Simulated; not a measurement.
Reactions of `O[SiH2][CH2][SnH3]`.

Program: an electronic-structure code. Geometries: PBE0-D4/def2-TZVP. ΔE: electronic, gas phase. CBS: MP2 limit from def2 TZ/QZ plus the TZ coupled-cluster correction, frozen cores. This one scheme is used for every species. Elements past krypton have def2 core potentials. For Se, Sn, Te outer-core shells are correlated without core-valence functions, which leaves a few kJ/mol of doubt a bond. Scalar relativity is left out up to krypton. Each species was taken in one conformer, which may not be the lowest.

**Question.** Order these by ΔE at CCSD(T)/CBS, lowest first. (Estimate.)
A. `O[SiH2][CH2][SnH3]` + H₂Te → `O[SiH2]C[TeH]` + `[SnH4]`
B. `O[SiH2][CH2][SnH3]` + CH₃SH → `SC[CH2][SnH3]` + `O[SiH3]`
C. `O[SiH2][CH2][SnH3]` + `C[SeH]` → `C[Se][SiH2]O` + `[CH3][SnH3]`
D. `O[SiH2][CH2][SnH3]` + `[CH3][AlH][OH]` → `[CH3][AlH][O][SiH2]O` + `[CH3][SnH3]`
E. `O[SiH2][CH2][SnH3]` + `O[SiH2][SiH3]` → `[SiH3][SiH2][O][SnH3]` + `C[SiH2]O`
F. `O[SiH2][CH2][SnH3]` + `N[SiH2][SiH3]` → `O[SiH2]N[SiH2][SiH3]` + `[CH3][SnH3]`
G. `O[SiH2][CH2][SnH3]` + `CC=N` → `N=C[CH2][SnH3]` + `C[SiH2]O`

**Answer.** D (-28.9 kcal/mol), F (-16.1 kcal/mol), C (-12.7 kcal/mol), E (-10.8 kcal/mol), G (+1.1 kcal/mol), A (+4.7 kcal/mol), B (+14.5 kcal/mol).

Largest T1 diagnostic: 0.014, for `[SiH3][SiH2][O][SnH3]`.

Wall-clock times of runs on species here (3 to 14 atoms): PBE0-D4/def2-TZVP relaxation (19 runs), 1.4 s to 2.5 min each on 2 to 4 threads, plus one NVIDIA H100 GPU for one of the runs; PBE0-D4/def2-TZVP vibrational analysis (11 runs), 1.5 s to 2.3 min each on 2 to 4 threads. They ran on various AMD EPYC, Arm Neoverse and Intel Xeon processors (where recorded). Some hosts and some GPUs were shared, and the program was a development build.
